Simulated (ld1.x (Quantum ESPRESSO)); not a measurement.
## Building the ultrasoft potential for Tl (PW91, scalar-relativistic).

Input for ld1.x (Quantum ESPRESSO) 7.5:

```
&input
   title='Tl', zed=81., rel=1, dft='PW91', iswitch=3,
   config='[Xe] 4f14 5d10 6s2 6p0',
   nld=3, rlderiv=1.80, eminld=-12.0, emaxld=5.0, deld=0.04
 /
 &inputp
   pseudotype=3, tm=.true., lloc=-1, rcloc=1.05,
   nlcc=.true., new_core_ps=.true., rcore=0.75,
   which_augfun='PSQ', rmatch_augfun_nc=.true.,
   file_pseudopw='Tl.UPF', file_wfcaegen='ae.wfc', file_wfcncgen='nc.wfc', file_beta='beta', file_chi='chi', file_wfcusgen='us.wfc'
 /
6
5S  1  0   2.00   0.00  1.40  1.65  0.0
6S  2  0   2.00   0.00  1.40  1.65  0.0
5P  2  1   6.00   0.00  1.30  1.40  0.0
6P  3  1   0.00   0.00  1.30  1.40  0.0
5D  3  2  10.00   0.00  1.25  1.35  0.0
5D  3  2   0.00   2.00  1.25  1.35  0.0
 &test
   configts(1)='5s2 5p6 5d10 6s2 6p0'
 /
```

Command:

```bash
ld1.x < Tl.in > Tl.out
```

Resulting log (shortened: banner, matrices, multipoles, cross overlaps and the repeated all-electron block are left out):

```
Program LD1 v.7.5
     --------------------------- All-electron run ----------------------------

     Tl
     scalar relativistic calculation

     atomic number is 81.00
     dft =PW91   lsd =0 sic =0 latt =0  beta=0.20 tr2=1.0E-14
     Exchange-correlation= PW91
                           (   1   4   2   2   0   0   0)
     mesh =1281 r(mesh) = 100.03807 a.u. xmin = -7.00 dx = 0.01250
     1 Ry =  13.60569312 eV, c = 137.03599908

     n l     nl                  e(Ry)          e(Ha)          e(eV)
     1 0     1S 1( 2.00)     -6295.3679     -3147.6839    -85652.8436
     2 0     2S 1( 2.00)     -1121.3148      -560.6574    -15256.2652
     2 1     2P 1( 6.00)      -964.3427      -482.1714    -13120.5511
     3 0     3S 1( 2.00)      -268.0567      -134.0283     -3647.0971
     3 1     3P 1( 6.00)      -222.8904      -111.4452     -3032.5777
     4 0     4S 1( 2.00)       -60.2429       -30.1214      -819.6458
     4 1     4P 1( 6.00)       -45.4411       -22.7205      -618.2576
     3 2     3D 1(10.00)      -176.1426       -88.0713     -2396.5423
     5 0     5S 1( 2.00)       -10.1725        -5.0862      -138.4037
     5 1     5P 1( 6.00)        -6.1351        -3.0676       -83.4727
     4 2     4D 1(10.00)       -28.1065       -14.0532      -382.4081
     4 3     4F 1(14.00)        -8.9249        -4.4624      -121.4292
     5 2     5D 1(10.00)        -1.6772        -0.8386       -22.8197
     6 0     6S 1( 2.00)        -1.2054        -0.6027       -16.4002
     6 1     6P 1( 0.00)        -0.6084        -0.3042        -8.2772

     final scf error:  4.1E-15 reached in  28 iterations

     Etot =  -40495.250571 Ry,  -20247.625286 Ha, -550965.952213 eV

     Ekin =   45627.857343 Ry,   22813.928671 Ha,  620798.624865 eV
     Encl = -100962.391286 Ry,  -50481.195643 Ha,-1373663.312800 eV
     Eh   =   15599.307596 Ry,    7799.653798 Ha,  212239.392081 eV
     Exc  =    -760.024224 Ry,    -380.012112 Ha,  -10340.656359 eV

     normalization and overlap integrals

     s(1S/1S) =  1.000000  <r> =   0.0163  <r2> =    0.0004  r(max) =   0.0100
     s(2S/2S) =  1.000000  <r> =   0.0687  <r2> =    0.0056  r(max) =   0.0582
     s(2P/2P) =  1.000000  <r> =   0.0623  <r2> =    0.0048  r(max) =   0.0482
     s(3S/3S) =  1.000000  <r> =   0.1775  <r2> =    0.0361  r(max) =   0.1642
     s(3P/3P) =  1.000000  <r> =   0.1793  <r2> =    0.0373  r(max) =   0.1642
     s(4S/4S) =  1.000000  <r> =   0.3916  <r2> =    0.1730  r(max) =   0.3699
     s(4P/4P) =  1.000000  <r> =   0.4176  <r2> =    0.1981  r(max) =   0.3889
     s(3D/3D) =  1.000000  <r> =   0.1624  <r2> =    0.0309  r(max) =   0.1327
     s(5S/5S) =  1.000000  <r> =   0.8768  <r2> =    0.8618  r(max) =   0.8030
     s(5P/5P) =  1.000000  <r> =   1.0075  <r2> =    1.1464  r(max) =   0.9099
     s(4D/4D) =  1.000000  <r> =   0.4398  <r2> =    0.2233  r(max) =   0.3938
     s(4F/4F) =  1.000000  <r> =   0.4676  <r2> =    0.2629  r(max) =   0.3563
     s(5D/5D) =  1.000000  <r> =   1.3828  <r2> =    2.2427  r(max) =   1.1113
     s(6S/6S) =  1.000000  <r> =   2.3862  <r2> =    6.4502  r(max) =   2.0504
     s(6P/6P) =  1.000000  <r> =   3.2753  <r2> =   12.2563  r(max) =   2.6995

     ------------------------ End of All-electron run ------------------------

     --------------------- Generating US pseudopotential ---------------------

      Generating local potential from pseudized AE potential:
      Matching radius rcloc =   1.0500

      Local pseudo, rcloc= 1.057 Estimated cut-off energy=    22.32 Ry

      Computing core charge for nlcc:

       r > 0.75 : true rho core
      Core charge pseudized with two Bessel functions
      Integrated core pseudo-charge :  27.50
      Wfc-us  5S rcutus= 1.658  Estimated cut-off energy=    21.20 Ry
      Wfc-us  6S rcutus= 1.658  Estimated cut-off energy=    43.07 Ry
      Wfc-us  5P rcutus= 1.392  Estimated cut-off energy=    43.37 Ry
      Wfc-us  6P rcutus= 1.392  Estimated cut-off energy=    75.55 Ry
      Wfc-us  5D rcutus= 1.357  Estimated cut-off energy=    61.91 Ry
      Wfc-us  5D rcutus= 1.357  Estimated cut-off energy=    75.85 Ry

     Q pseudized with Bessel functions
     Expected ecutrho=     686.5969 due to l1=  1   l2=  2

     ------------------- End of pseudopotential generation -------------------

     Computing logarithmic derivative in   1.79826
     Computing logarithmic derivative in   1.79826
     Computing the partial wave expansion
     R is outside the sphere for l=    0 j= 0.00
     R is outside the sphere for l=    0 j= 0.00
     R is outside the sphere for l=    1 j= 0.00
     R is outside the sphere for l=    1 j= 0.00
     R is outside the sphere for l=    2 j= 0.00
     R is outside the sphere for l=    2 j= 0.00

     ---------------------- Testing the pseudopotential ----------------------

     Tl
     scalar relativistic calculation

     atomic number is 81.00   valence charge is 21.00
     dft =PW91   lsd =0 sic =0 latt =0  beta=0.20 tr2=1.0E-14
     mesh =1281 r(mesh) = 100.03807 xmin = -7.00 dx = 0.01250

     n l     nl             e AE (Ry)        e PS (Ry)    De AE-PS (Ry)
     1 0     5S   1( 2.00)      -10.17248      -10.17241       -0.00007
     2 1     5P   1( 6.00)       -6.13513       -6.13513        0.00001
     3 2     5D   1(10.00)       -1.67722       -1.67722        0.00001
     2 0     6S   1( 2.00)       -1.20539       -1.20536       -0.00003
     3 1     6P   1( 0.00)       -0.60836       -0.60848        0.00012

     eps = 9.0E-15  iter = 13

     Etot =  -40495.250571 Ry,  -20247.625286 Ha, -550965.952213 eV
     Etotps =  -471.631547 Ry,    -235.815773 Ha,   -6416.874094 eV

     Ekin =     135.361076 Ry,      67.680538 Ha,    1841.681254 eV
     Encl =    -770.019135 Ry,    -385.009567 Ha,  -10476.644044 eV
     Ehrt =     280.250654 Ry,     140.125327 Ha,    3813.004397 eV
     Ecxc =    -160.436949 Ry,     -80.218475 Ha,   -2182.855896 eV
     (Ecc =    -121.736039 Ry,     -60.868019 Ha,   -1656.303183 eV)
     Epseu=      43.212807 Ry,      21.606404 Ha,     587.940195 eV

     ---------------------- End of pseudopotential test ----------------------
```

Note: ghost state, extra bound levels that the all-electron valence spectrum of the same l lacks: s at -111.1 eV. A true bound ghost makes a file unfit for plane-wave use.

Generation and configuration tests took about 1.3 s on one core of a shared server CPU.

Transferability test of the new file with ld1.x, input:

```
&input
   title='Tl', zed=81., rel=1, dft='PW91', iswitch=2,
   config='[Xe] 4f14 5d10 6s2 6p0'
 /
 &test
   file_pseudo='Tl.UPF', nconf=8,
   configts(1)='5s2 5p6 5d10 6s2 6p0',
   configts(2)='5s2 5p6 5d10 6s2 6p1',
   configts(3)='5s2 5p6 5d10 6s1 6p0',
   configts(4)='5s2 5p6 5d10 6s0 6p0',
   configts(5)='5s2 5p6 5d9 6s2 6p1',
   configts(6)='5s2 5p5 5d10 6s2 6p1',
   configts(7)='5s2 5p6 5d10 6s2 6p1.3',
   configts(8)='5s1 5p6 5d10 6s2 6p1'
 /
```

```bash
ld1.x < Tl.test.in > Tl.test.out
```

Pseudopotential blocks of its output, shortened (energy terms left out):

```
     ---------------------- Testing the pseudopotential ----------------------

     n l     nl             e AE (Ry)        e PS (Ry)    De AE-PS (Ry)
     1 0     5S   1( 2.00)      -10.17248      -10.17241       -0.00007
     2 1     5P   1( 6.00)       -6.13513       -6.13513        0.00001
     3 2     5D   1(10.00)       -1.67722       -1.67722        0.00001
     2 0     6S   1( 2.00)       -1.20539       -1.20536       -0.00003
     3 1     6P   1( 0.00)       -0.60836       -0.60848        0.00012

     eps = 6.9E-15  iter = 10

     Etot =  -40495.250571 Ry,  -20247.625286 Ha, -550965.952214 eV
     Etotps =  -471.631544 Ry,    -235.815772 Ha,   -6416.874057 eV

     ---------------------- End of pseudopotential test ----------------------
```

The test run then stopped with an error in chargeps: “negative rho”.
